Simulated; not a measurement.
**Molecular dynamics of ClGaH₆Si**

Input:

```yaml
crystal:
  periodic: [false, false, false]
  atoms:
    - { symbol: Ga, position_ang: [-1.117201, -0.319086, -0.683359] }
    - { symbol: Cl, position_ang: [0.334934, 0.84274, -2.366346] }
    - { symbol: H, position_ang: [-1.111104, -1.811331, -1.112447] }
    - { symbol: H, position_ang: [-2.287793, 0.66814, -0.430252] }
    - { symbol: H, position_ang: [0.554489, 0.538034, -0.88496] }
    - { symbol: Si, position_ang: [0.718684, 0.032731, 1.027839] }
    - { symbol: H, position_ang: [1.949525, -0.800286, 0.887569] }
    - { symbol: H, position_ang: [1.08781, 1.416887, 1.449334] }
    - { symbol: H, position_ang: [-0.129446, -0.567829, 2.112722] }
basis:
  gaussian: { orbitals: def2-SVP }
hamiltonian:
  xc: r2scan
md:
  timestep: 0.5
  n_steps: 200
  ensemble: nve
  temperature: 300.0
  initial_velocities: maxwell_boltzmann
  seed: 10811
```

Run as:

```bash
$ dft run input.yaml --threads 2 --pin off --max-ram 3072MiB --backend cpu --events-out ev --progress --plain --runs-dir out
```

It starts at the highest image of a converged band, a first-order saddle point between two minima.

Output, in part (one step line in 4, the closing report, with atoms numbered from 0):

```
md step     0: t =     0.00 fs  T =   300.0 K  F+E_penalty+E_count = -72860.34284669 eV  E_kin = 0.271446 eV  conserved = -72860.07140069 eV  (26 SCF iters)
md step     4: t =     2.00 fs  T =   237.5 K  F+E_penalty+E_count = -72860.28570666 eV  E_kin = 0.214895 eV  conserved = -72860.07081163 eV  (31 SCF iters)
md step     8: t =     4.00 fs  T =   176.1 K  F+E_penalty+E_count = -72860.22972999 eV  E_kin = 0.159337 eV  conserved = -72860.07039307 eV  (31 SCF iters)
md step    12: t =     6.00 fs  T =   212.8 K  F+E_penalty+E_count = -72860.26341061 eV  E_kin = 0.192528 eV  conserved = -72860.07088215 eV  (31 SCF iters)
md step    16: t =     8.00 fs  T =   242.3 K  F+E_penalty+E_count = -72860.29041162 eV  E_kin = 0.219268 eV  conserved = -72860.07114407 eV  (26 SCF iters)
md step    20: t =    10.00 fs  T =   196.5 K  F+E_penalty+E_count = -72860.24863860 eV  E_kin = 0.177774 eV  conserved = -72860.07086459 eV  (31 SCF iters)
md step    24: t =    12.00 fs  T =   150.8 K  F+E_penalty+E_count = -72860.20688982 eV  E_kin = 0.136462 eV  conserved = -72860.07042798 eV  (31 SCF iters)
md step    28: t =    14.00 fs  T =   202.6 K  F+E_penalty+E_count = -72860.25416798 eV  E_kin = 0.183332 eV  conserved = -72860.07083587 eV  (30 SCF iters)
md step    32: t =    16.00 fs  T =   260.5 K  F+E_penalty+E_count = -72860.30692141 eV  E_kin = 0.235665 eV  conserved = -72860.07125674 eV  (30 SCF iters)
md step    36: t =    18.00 fs  T =   232.5 K  F+E_penalty+E_count = -72860.28109710 eV  E_kin = 0.210377 eV  conserved = -72860.07072049 eV  (29 SCF iters)
md step    40: t =    20.00 fs  T =   223.8 K  F+E_penalty+E_count = -72860.27313763 eV  E_kin = 0.202514 eV  conserved = -72860.07062314 eV  (29 SCF iters)
md step    44: t =    22.00 fs  T =   265.0 K  F+E_penalty+E_count = -72860.31062340 eV  E_kin = 0.239748 eV  conserved = -72860.07087555 eV  (29 SCF iters)
md step    48: t =    24.00 fs  T =   299.1 K  F+E_penalty+E_count = -72860.34150509 eV  E_kin = 0.270653 eV  conserved = -72860.07085163 eV  (29 SCF iters)
md step    52: t =    26.00 fs  T =   322.2 K  F+E_penalty+E_count = -72860.36238401 eV  E_kin = 0.291546 eV  conserved = -72860.07083802 eV  (29 SCF iters)
md step    56: t =    28.00 fs  T =   344.5 K  F+E_penalty+E_count = -72860.38243664 eV  E_kin = 0.311680 eV  conserved = -72860.07075656 eV  (28 SCF iters)
md step    60: t =    30.00 fs  T =   390.3 K  F+E_penalty+E_count = -72860.42389312 eV  E_kin = 0.353132 eV  conserved = -72860.07076122 eV  (29 SCF iters)
md step    64: t =    32.00 fs  T =   454.8 K  F+E_penalty+E_count = -72860.48251182 eV  E_kin = 0.411490 eV  conserved = -72860.07102232 eV  (29 SCF iters)
md step    68: t =    34.00 fs  T =   492.2 K  F+E_penalty+E_count = -72860.51619834 eV  E_kin = 0.445332 eV  conserved = -72860.07086629 eV  (29 SCF iters)
md step    72: t =    36.00 fs  T =   525.0 K  F+E_penalty+E_count = -72860.54596265 eV  E_kin = 0.475024 eV  conserved = -72860.07093889 eV  (27 SCF iters)
md step    76: t =    38.00 fs  T =   540.7 K  F+E_penalty+E_count = -72860.56024117 eV  E_kin = 0.489279 eV  conserved = -72860.07096170 eV  (29 SCF iters)
md step    80: t =    40.00 fs  T =   533.1 K  F+E_penalty+E_count = -72860.55314164 eV  E_kin = 0.482394 eV  conserved = -72860.07074715 eV  (28 SCF iters)
md step    84: t =    42.00 fs  T =   542.9 K  F+E_penalty+E_count = -72860.56202805 eV  E_kin = 0.491198 eV  conserved = -72860.07083026 eV  (29 SCF iters)
md step    88: t =    44.00 fs  T =   547.6 K  F+E_penalty+E_count = -72860.56656601 eV  E_kin = 0.495437 eV  conserved = -72860.07112859 eV  (29 SCF iters)
md step    92: t =    46.00 fs  T =   488.4 K  F+E_penalty+E_count = -72860.51284127 eV  E_kin = 0.441918 eV  conserved = -72860.07092350 eV  (27 SCF iters)
md step    96: t =    48.00 fs  T =   419.1 K  F+E_penalty+E_count = -72860.44975394 eV  E_kin = 0.379189 eV  conserved = -72860.07056535 eV  (28 SCF iters)
md step   100: t =    50.00 fs  T =   422.1 K  F+E_penalty+E_count = -72860.45274760 eV  E_kin = 0.381945 eV  conserved = -72860.07080283 eV  (28 SCF iters)
md step   104: t =    52.00 fs  T =   439.6 K  F+E_penalty+E_count = -72860.46886762 eV  E_kin = 0.397719 eV  conserved = -72860.07114889 eV  (29 SCF iters)
md step   108: t =    54.00 fs  T =   387.3 K  F+E_penalty+E_count = -72860.42131579 eV  E_kin = 0.350458 eV  conserved = -72860.07085810 eV  (28 SCF iters)
md step   112: t =    56.00 fs  T =   327.7 K  F+E_penalty+E_count = -72860.36699693 eV  E_kin = 0.296545 eV  conserved = -72860.07045160 eV  (27 SCF iters)
md step   116: t =    58.00 fs  T =   356.9 K  F+E_penalty+E_count = -72860.39356209 eV  E_kin = 0.322935 eV  conserved = -72860.07062729 eV  (29 SCF iters)
md step   120: t =    60.00 fs  T =   429.4 K  F+E_penalty+E_count = -72860.45978620 eV  E_kin = 0.388561 eV  conserved = -72860.07122549 eV  (29 SCF iters)
md step   124: t =    62.00 fs  T =   408.8 K  F+E_penalty+E_count = -72860.44103081 eV  E_kin = 0.369877 eV  conserved = -72860.07115400 eV  (28 SCF iters)
md step   128: t =    64.00 fs  T =   328.3 K  F+E_penalty+E_count = -72860.36737902 eV  E_kin = 0.297047 eV  conserved = -72860.07033170 eV  (28 SCF iters)
md step   132: t =    66.00 fs  T =   363.9 K  F+E_penalty+E_count = -72860.40000081 eV  E_kin = 0.329266 eV  conserved = -72860.07073519 eV  (27 SCF iters)
md step   136: t =    68.00 fs  T =   433.0 K  F+E_penalty+E_count = -72860.46307447 eV  E_kin = 0.391748 eV  conserved = -72860.07132696 eV  (27 SCF iters)
md step   140: t =    70.00 fs  T =   395.0 K  F+E_penalty+E_count = -72860.42825448 eV  E_kin = 0.357382 eV  conserved = -72860.07087253 eV  (28 SCF iters)
md step   144: t =    72.00 fs  T =   342.5 K  F+E_penalty+E_count = -72860.38029013 eV  E_kin = 0.309880 eV  conserved = -72860.07040968 eV  (29 SCF iters)
md step   148: t =    74.00 fs  T =   387.9 K  F+E_penalty+E_count = -72860.42159672 eV  E_kin = 0.350985 eV  conserved = -72860.07061168 eV  (29 SCF iters)
md step   152: t =    76.00 fs  T =   481.7 K  F+E_penalty+E_count = -72860.50700457 eV  E_kin = 0.435835 eV  conserved = -72860.07116956 eV  (29 SCF iters)
md step   156: t =    78.00 fs  T =   493.7 K  F+E_penalty+E_count = -72860.51784703 eV  E_kin = 0.446701 eV  conserved = -72860.07114637 eV  (28 SCF iters)
md step   160: t =    80.00 fs  T =   443.2 K  F+E_penalty+E_count = -72860.47148029 eV  E_kin = 0.401000 eV  conserved = -72860.07048069 eV  (28 SCF iters)
md step   164: t =    82.00 fs  T =   478.5 K  F+E_penalty+E_count = -72860.50365144 eV  E_kin = 0.432926 eV  conserved = -72860.07072537 eV  (27 SCF iters)
md step   168: t =    84.00 fs  T =   548.3 K  F+E_penalty+E_count = -72860.56742275 eV  E_kin = 0.496155 eV  conserved = -72860.07126817 eV  (25 SCF iters)
md step   172: t =    86.00 fs  T =   526.6 K  F+E_penalty+E_count = -72860.54741950 eV  E_kin = 0.476500 eV  conserved = -72860.07091954 eV  (29 SCF iters)
md step   176: t =    88.00 fs  T =   478.3 K  F+E_penalty+E_count = -72860.50333265 eV  E_kin = 0.432777 eV  conserved = -72860.07055560 eV  (29 SCF iters)
md step   180: t =    90.00 fs  T =   489.9 K  F+E_penalty+E_count = -72860.51405482 eV  E_kin = 0.443307 eV  conserved = -72860.07074766 eV  (29 SCF iters)
md step   184: t =    92.00 fs  T =   522.5 K  F+E_penalty+E_count = -72860.54380803 eV  E_kin = 0.472791 eV  conserved = -72860.07101721 eV  (27 SCF iters)
md step   188: t =    94.00 fs  T =   517.6 K  F+E_penalty+E_count = -72860.53919196 eV  E_kin = 0.468294 eV  conserved = -72860.07089821 eV  (28 SCF iters)
md step   192: t =    96.00 fs  T =   497.6 K  F+E_penalty+E_count = -72860.52112340 eV  E_kin = 0.450256 eV  conserved = -72860.07086777 eV  (27 SCF iters)
md step   196: t =    98.00 fs  T =   479.8 K  F+E_penalty+E_count = -72860.50498909 eV  E_kin = 0.434167 eV  conserved = -72860.07082220 eV  (28 SCF iters)
md step   200: t =   100.00 fs  T =   470.5 K  F+E_penalty+E_count = -72860.49657439 eV  E_kin = 0.425696 eV  conserved = -72860.07087878 eV  (26 SCF iters)
Total energy: -72860.49658648 eV, -2677.5738629348 hartree
Atom 0 at    -1.104319    -0.390358    -0.488994 Å, force     0.665536    -0.399056     0.442574 eV/Å
Atom 1 at     0.440629     1.116107    -2.908088 Å, force     0.013321    -0.331905     0.278088 eV/Å
Atom 2 at    -1.326425    -1.816867    -1.076596 Å, force     0.199071    -0.186343    -0.199712 eV/Å
Atom 3 at    -2.227342     0.574030    -0.734964 Å, force    -0.708508     0.821877    -0.163424 eV/Å
Atom 4 at     1.344048     0.213244    -2.696892 Å, force    -0.056814     0.142564    -0.088182 eV/Å
Atom 5 at     0.541728    -0.109121     1.276848 Å, force    -0.246490     0.532701     0.150857 eV/Å
Atom 6 at     1.750603    -0.950076     1.081225 Å, force     0.184468    -0.126671    -0.003478 eV/Å
Atom 7 at     1.018317     1.311349     1.602559 Å, force    -0.227002    -0.527683    -0.194413 eV/Å
Atom 8 at    -0.173528    -0.619856     2.516898 Å, force     0.176419     0.074514    -0.222311 eV/Å
Dipole moment:     0.287671    -0.035868    -0.262661 e Å
```

The run went to its last step. The conserved energy stayed within 0.12 meV per atom of its start (net change 0.058 meV per atom), so the integration is sound. The system heated up, since it started high on the potential surface and ran downhill. A run of 0.1 ps of so small a system gives no equilibrium averages. The orbitals stay closed-shell, which can raise the energy where a bond breaks towards radicals; this wasn't checked here.

The step under study would form Ga1–Si6, Cl2–H5 and break Ga1–Cl2, H5–Si6. These pairs go: Ga1–Si6 2.53 → 2.43 Å, Cl2–H5 1.53 → 1.29 Å, Ga1–Cl2 2.51 → 3.24 Å, H5–Si6 1.99 → 4.07 Å. In the last frame they stand as after the step (other bonds may differ from the relaxed reactants and products). Also parted: Ga1–H5 1.89 → 3.35 Å. It ends as ClH + GaH5Si. Pairs count as bonded within 1.25 times the sum of covalent radii (0.12 Å more for H–H).

Last frame:

```xyz
9
Properties=species:S:1:pos:R:3
Ga -1.104 -0.390 -0.489
Cl 0.441 1.116 -2.908
H -1.326 -1.817 -1.077
H -2.227 0.574 -0.735
H 1.344 0.213 -2.697
Si 0.542 -0.109 1.277
H 1.751 -0.950 1.081
H 1.018 1.311 1.603
H -0.173 -0.620 2.517
```

Run time: 11 min on 2 threads of Arm Neoverse V2 (shared host), peak memory 0.18 GiB.
